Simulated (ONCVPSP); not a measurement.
## curium (Cm): one change to an ONCV potential, before and after

* Element: Cm (Z = 96)
* Generator: ONCVPSP 4.0.1
* Type: optimised norm-conserving Vanderbilt (ONCV)
* Functional: PBEsol
* Relativity: fully relativistic
* Frozen core: [Xe] 4f14 5d10
* Valence charge: 18
* Reference configuration: 5f7 6s2 6p6 6d1 7s2
* Partial waves: 6s+7s: rc 2.50 bohr, ncon 4, nbas 8, qcut 4.3 1/bohr, 2 projectors; 6p: rc 2.90 bohr, ncon 5, nbas 10, qcut 4.9 1/bohr, 1 projector; 6d: rc 3.40 bohr, ncon 5, nbas 9, qcut 3.7 1/bohr, 2 projectors, debl 1.7 Ha; 5f: rc 1.10 bohr, ncon 4, nbas 8, qcut 9.8 1/bohr, 2 projectors, debl 0.6 Ha
* Local potential: polynomial inside 0.80 bohr (lpopt 5, dvloc0 1 Ha)
* Core correction: none

Open shells are filled in proportion to 2j + 1.

Change: p: qcut 5.8.

Cutoffs: the cutoffs (Ha) at which the residual kinetic energy of the hardest occupied pseudo-wave falls to 1 and 0.1 mHa per electron; they do not see the model core or the augmentation charge, which bear on the density cutoff. Errors are all-electron minus pseudo energies relative to the spin-unpolarised reference configuration.

Q: How do hardness, ghosts and transferability respond?

A: The potential gets neither clearly harder nor softer (195 Ha and 229 Ha → 195 Ha and 229 Ha); both files keep a bound ghost (d, p, s); the errors of the 3 common tests hardly move.

| quantity | base | changed |
| --- | --- | --- |
| cutoff, loose | 195 Ha | 195 Ha |
| cutoff, tight | 229 Ha | 229 Ha |
| loose cutoff by channel | s 6.3 Ha, p 7.6 Ha, d 5.3 Ha, f 195 Ha | s 6.3 Ha, p 8.3 Ha, d 5.3 Ha, f 195 Ha |
| bound ghosts | s, p3/2, d5/2, p1/2, d3/2 | s, p3/2, d5/2, p1/2, d3/2 |
| GHOST(+) flags under 300 eV | s at 19.8 eV, f7/2 at 192.2 eV | s at 19.8 eV, f7/2 at 192.2 eV |
| tests with a reliable result | 3 of 4 | 3 of 4 |
| error for 5f7 6s2 6p6 6d1 7s1, meV [ΔE 7.19 eV] | -0.4 | -0.5 |
| error for 5f7 6s2 6p6 6d1 7s0, meV [ΔE 20.00 eV] | -2.9 | -3.0 |
| error for 5f7 6s2 6p6 6d0 7s2, meV [ΔE 5.26 eV] | -4.8 | -4.7 |
| s: phases at 2.53 bohr within 0.05 rad from the reference energy up to (Ha; the scan ends near 5) | 0.6 | 0.6 |
| p3/2: phases at 2.94 bohr within 0.05 rad from the reference energy up to (Ha; the scan ends near 5) | -0.1 | -0.0 |
| p1/2: phases at 2.94 bohr within 0.05 rad from the reference energy up to (Ha; the scan ends near 5) | -0.3 | -0.3 |
| d5/2: phases at 3.46 bohr within 0.05 rad from the reference energy up to (Ha; the scan ends near 5) | 3.5 | 3.5 |
| d3/2: phases at 3.46 bohr within 0.05 rad from the reference energy up to (Ha; the scan ends near 5) | 3.3 | 3.3 |
| f7/2: phases at 1.12 bohr within 0.05 rad from the reference energy up to (Ha; the scan ends near 5) | to the end of the scan | to the end of the scan |
| f5/2: phases at 1.12 bohr within 0.05 rad from the reference energy up to (Ha; the scan ends near 5) | to the end of the scan | to the end of the scan |

 A true bound ghost makes a file unfit for plane-wave use even where its test errors are small: the radial tests pick states by their node count and pass the ghost by.

Run times: of two timed runs behind this, the shorter took 9.7 s of wall time and the longer 10 s, on one thread (processor not recorded).
